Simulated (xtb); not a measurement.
C15H21LaO6, SMILES CC1=CC(C)=[O]->[La]23([O]1)([O]C(C)=CC(C)=[O]->2)[O]C(C)=CC(C)=[O]->3. All values are semi-empirical tight-binding results from xtb (GFN2-xTB unless named), good for trends rather than for accurate numbers. Coordinates come from a GFN2-xTB optimisation. One conformer was computed; it need not be the lowest.

Optimised geometry:

```xyz
43

La     0.0057     0.0116    -0.0149
C     -2.3121    -3.8978     0.0005
C     -1.2768    -2.8628     0.4010
C     -0.4226    -3.2036     1.4577
C      0.5924    -2.3899     1.9772
C      1.4055    -2.9626     3.1237
O      0.8889    -1.2300     1.5784
O     -1.2604    -1.7786    -0.2445
H     -2.9521    -4.1337     0.8475
H     -2.9167    -3.5089    -0.8144
H     -1.8185    -4.8124    -0.3201
H     -0.5578    -4.1751     1.9095
H      0.7551    -3.1817     3.9674
H      1.8877    -3.8871     2.8149
H      2.1609    -2.2427     3.4270
C      3.5838    -0.9630    -2.6415
C      2.7076    -0.1954    -1.6687
C      3.2276     1.0039    -1.1649
C      2.5785     1.8547    -0.2609
C      3.3239     3.1122     0.1472
O      1.4355     1.6692     0.2406
O      1.5803    -0.6888    -1.3894
H      4.5339    -1.2107    -2.1741
H      3.0774    -1.8764    -2.9419
H      3.7837    -0.3549    -3.5207
H      4.2100     1.2982    -1.5032
H      4.2617     2.8482     0.6306
H      3.5491     3.7145    -0.7298
H      2.7120     3.6885     0.8360
C     -2.6087     2.5875    -2.6941
C     -2.1016     1.9173    -1.4303
C     -2.8191     2.1684    -0.2536
C     -2.5113     1.6522     1.0118
C     -3.4272     2.0542     2.1533
O     -1.5442     0.8890     1.2851
O     -1.0770     1.1879    -1.5315
H     -2.6111     3.6677    -2.5688
H     -1.9659     2.3203    -3.5285
H     -3.6261     2.2654    -2.9035
H     -3.6809     2.8149    -0.3279
H     -3.4171     3.1348     2.2754
H     -4.4475     1.7439     1.9407
H     -3.0886     1.5834     3.0723
```

A frequency run showed that this geometry is not a minimum.

For metal compounds this method's bond lengths and energies can be far off.

Task: Estimate the properties. (The exact figures need the calculation; the answer reports its results.)

Result: 
The orbital gap is 2.46 eV.

Computed atomic charges and the Wiberg bond orders between heavy atoms:
charges (e) La1 0.77, C2 -0.13, C3 0.22, C4 -0.15, C5 0.22, C6 -0.13, O7 -0.36, O8 -0.36, H9 0.06, H10 0.07, H11 0.06, H12 0.04, H13 0.06, H14 0.06, H15 0.07, C16 -0.13, C17 0.23, C18 -0.15, C19 0.23, C20 -0.13, O21 -0.36, O22 -0.36, H23 0.06, H24 0.07, H25 0.06, H26 0.04, H27 0.06, H28 0.06, H29 0.07, C30 -0.13, C31 0.23, C32 -0.15, C33 0.23, C34 -0.13, O35 -0.36, O36 -0.36, H37 0.06, H38 0.07, H39 0.06, H40 0.04, H41 0.06, H42 0.06, H43 0.07. Bond orders C2–C3 0.99, C3–C4 1.33, C4–C5 1.33, C5–C6 0.99, La1–O7 0.45, C5–O7 1.46, La1–O8 0.45, C3–O8 1.46, C16–C17 0.99, C17–C18 1.33, C18–C19 1.33, C19–C20 0.99, La1–O21 0.45, C19–O21 1.46, La1–O22 0.45, C17–O22 1.46, C30–C31 0.99, C31–C32 1.33, C32–C33 1.33, C33–C34 0.99, La1–O35 0.45, C33–O35 1.46, La1–O36 0.45, C31–O36 1.46.
